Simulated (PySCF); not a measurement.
States of one metal complex from SC-NEVPT2 in the d shell, PySCF, above the ground state:

| 2S+1 | degeneracy | energy / cm⁻¹ | f (electric dipole) |
| --- | --- | --- | --- |
| 2 | 1 | 0 | – |
| 2 | 1 | 6113 | 3.3e-11 |
| 2 | 1 | 11878 | 1.4e-11 |
| 2 | 1 | 12414 | 0 |
| 2 | 1 | 12415 | 1.6e-10 |

Problem. Which of these complexes, all computed at model or optimised geometries, gave the data?
A. [TiF6]3- (d1, octahedral)
B. V(CH3)4 (d1, tetrahedral)
C. [Cu(NCH)6]2+ (d9, octahedral)
D. TiCl3 (d1, trigonal planar)

Solution. C. [Cu(NCH)6]2+ (d9, octahedral) has 2B2 (from 2Eg), then 2A1 (from 2Eg) at 6113, 2A1 (from 2T2g) at 11878 cm⁻¹ (NEVPT2). The others: [TiF6]3- (d1, octahedral) has 2T2g, then 2Eg at 18145 cm⁻¹ (NEVPT2); V(CH3)4 (d1, tetrahedral) has 2A1 (from 2E), then 2B1 (from 2E) at 397, 2E (from 2T2) at 15432 cm⁻¹ (NEVPT2); TiCl3 (d1, trigonal planar) has 2A1', then 2E'' at 4132, 2E' at 15123 cm⁻¹ (NEVPT2).

The d shell alone is too small an active space for V(CH3)4 (an active orbital has only 0.64 squared overlap with the free ion's shell): its levels, fitted parameters, g values and moments show what this model gives and aren't sound predictions.

On [Cu(NCH)6]2+: NEVPT2 lifts 2A1 (from 2T2g) from 8727 to 11878 cm⁻¹; on the d shell alone it tends to overshoot states that fill the eg-type orbitals.

Cost: 4 timed runs behind this (inputs of 4 to 19 atoms) needed 3.5 to 39 s of wall time each, on one thread of various Arm Neoverse and Intel Xeon processors. The hosts were shared, so the times are rough.
